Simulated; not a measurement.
Harmonic frequencies (cm⁻¹) at PBE0-D4/def2-TZVP from the program: 398, 407, 745, 817, 832, 991, 993, 1057, 1070, 1121, 1191, 1199, 1250, 1394, 1445, 1504, 3157, 3159, 3186, 3241, 3255.

Task: Which molecule is it?
A. `C=C(C)F`
B. `FC1CC1`
C. `FC(F)=CC(F)F`
D. `FC(F)=C(F)C(F)(F)F`

Result: B.

Wall-clock times of runs on species here: PBE0-D4/def2-TZVP vibrational analysis (4 runs), 53 s to 2.3 min each. They ran on 2 to 4 threads of AMD EPYC 7R13 or Arm Neoverse V1 (where recorded), plus one NVIDIA H100 GPU for one of the runs. Some shared hosts and GPUs; development build.
